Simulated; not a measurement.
Reactions of `[F][GeH]`.

Isolated molecules relaxed with PBE0-D4/def2-TZVP; ΔE leaves out vibrations. CBS: MP2 limit from def2 TZ/QZ plus the TZ coupled-cluster correction, frozen cores. This one scheme is used for every species, atoms too. Double bonds are as drawn, so ΔE can hold a change between cis and trans. No spin–orbit coupling; open shells (•) take unrestricted orbitals. Spin–orbit coupling would lower the free atoms: a little for F; clearly for Ge. For Br, Ge outer-core shells are correlated without core-valence functions, so the limit isn't a true one: a few kJ/mol of doubt a bond, and 10 to 20 or more in all where bonds break to atoms. Scalar relativity is left out up to krypton. Each species was taken in one conformer, which may not be the lowest.

Problem. Order these by ΔE at CCSD(T)/CBS, lowest first. (An estimate is asked.)
A. `[F][GeH]` + NH₃ → `[NH2][GeH]` + H–F
B. `[F][GeH]` + `N[SiH2]O[SiH3]` → `[F][Ge][O][SiH3]` + `N[SiH3]`
C. `[F][GeH]` + `CCC[SiH2]S` → `C[CH2][GeH]` + `FC[SiH2]S`
D. `[F][GeH]` + `C/C(Br)=[CH]\[AlH2]` → `[F][Ge][Br]` + `C/C=[CH]/[AlH2]`
E. `[F][GeH]` + `NC(F)[SiH2]O` → `[OH][Ge][F]` + `NC(F)[SiH3]`
F. `[F][GeH]` + `C[B](Cl)[GeH3]` → `[Cl][GeH]` + `C[B](F)[GeH3]`
G. `[F][GeH]` + HCl → `[Cl][GeH]` + H–F
H. `[F][GeH]` → F• + Ge• + H•

Solution. D (-2.04 eV), F (-0.64 eV), E (-0.43 eV), G (-0.22 eV), B (-0.13 eV), A (+0.19 eV), C (+1.99 eV), H (+8.53 eV).

Largest T1 diagnostic: 0.015, for `[OH][Ge][F]`.

Wall-clock times of runs on species here (2 to 15 atoms): PBE0-D4/def2-TZVP relaxation (20 runs), 0.65 s to 1.7 min each on 2 to 4 threads, plus one NVIDIA H100 GPU for one of the runs; PBE0-D4/def2-TZVP vibrational analysis (17 runs), 1.2 s to 2.5 min each on 2 to 4 threads. They ran on various AMD EPYC and Arm Neoverse processors (where recorded). Some hosts and some GPUs were shared, and the program was a development build.
